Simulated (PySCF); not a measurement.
**Yb(HCOO)2 at several levels of theory**

Computed with PySCF 2.14.0 (density fitting, no spin-orbit coupling) at the geometry relaxed with PBE:

```xyz
9
Yb(HCOO)2 (singlet in the valence; each metal's 4f electrons, 14 of them, lie in its core potential, out of spins and levels)
Yb    0.0000    0.0000    0.0000
O     0.7966    0.7966    2.1253
O    -0.7966   -0.7966    2.1253
C     0.0000    0.0000    2.7214
H     0.0000    0.0000    3.8460
O     0.7966   -0.7966   -2.1253
O    -0.7966    0.7966   -2.1253
C     0.0000    0.0000   -2.7214
H     0.0000    0.0000   -3.8460
```

```csv
level,basis,state,HOMO (eV),gap (eV),charge on Yb1 (e),population of f-type functions on Yb1 (polarisation alone where 4f lies in the core),dipole about the centre of mass (D),largest force component (eV/Å)
PBE,"Yb lcecp-0-SVP with ECP60, O def2-SVP, C def2-SVP, H def2-SVP",singlet,–,–,0.86,0.01,0.00,0.00
revPBE,the same,singlet,–,–,0.88,0.01,0.00,0.21
HF,the same,singlet,–,–,1.28,0.01,0.00,1.87
r2SCAN,the same,singlet,–,–,1.00,0.01,0.00,0.44
PBE,"Yb lcecp-0-TZVP with ECP60, O def2-TZVP, C def2-TZVP, H def2-TZVP",singlet,–,–,1.17,0.02,0.00,0.34
```

In the lcecp rows the 4f levels are missing from HOMO and gap, and the state counts the valence alone.

Charges are Mulliken's, which hang on the basis. The relaxation used the grid (50, 194), these runs (75, 302) or, all-electron (x2c bases, spin-free X2C Hamiltonian), (99, 590).

What does wB97X with Yb lcecp-0-SVP with ECP60, O def2-SVP, C def2-SVP, H def2-SVP give here?

state singlet, charge on Yb1 (e) 1.03, population of f-type functions on Yb1 (polarisation alone where 4f lies in the core) 0.01, dipole about the centre of mass (D) 0.00, largest force component (eV/Å) 0.80. Time: 17 s on 2 threads of Arm Neoverse N1, on a shared host, from an already converged density.

An lcecp potential fixes the number of 4f electrons, so in runs with it no electron can move into or out of that shell.
